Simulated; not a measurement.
Reactions of H5NOSSi, SMILES `N[SiH](O)S`.

Computed with an electronic-structure code on PBE0-D4/def2-TZVP structures; ΔE is electronic, products minus reactants. CCSD(T)/CBS adds triple-zeta CCSD(T) − MP2 to the extrapolated MP2 energy (def2 sets, frozen cores). This one scheme is used for every species. For Ge outer-core shells are correlated without core-valence functions, which leaves a few kJ/mol of doubt a bond. Scalar relativity is left out up to krypton. One conformer a species, not always the lowest.

(1) Order these by ΔE at CCSD(T)/CBS, lowest first. (Best estimate.)
A. `N[SiH](O)S` + CH₃SH → `CS[SiH](N)O` + H₂S
B. `N[SiH](O)S` + H–F → `N[SiH](O)F` + H₂S
C. `N[SiH](O)S` + `[NH2][GeH3]` → `[NH2][GeH2][SiH](N)O` + H₂S
D. `N[SiH](O)S` + `C[SiH2]BCl` → `C[SiH2][SiH](N)O` + `SBCl`
E. `N[SiH](O)S` + CH₃OH → `CO[SiH](O)S` + NH₃
F. `N[SiH](O)S` + `N[SiH2]O[SiH](N)F` → `N[Si@H](F)O[Si@@H](N)O` + `N[SiH2]S`

Largest T1 diagnostic: 0.013, for `SBCl`.

## Answers

(1) B (-0.98 eV), E (-0.49 eV), D (-0.25 eV), F (-0.09 eV), A (0.00 eV), C (+0.63 eV).

Wall times of runs on species here: PBE0-D4/def2-TZVP relaxation (17 runs), 0.6 s to 2.1 min each. They ran on 2 to 4 threads of various AMD EPYC, Arm Neoverse and Intel Xeon processors (where recorded), plus one NVIDIA H100 GPU for 3 of the runs. Some shared hosts and GPUs; development build.
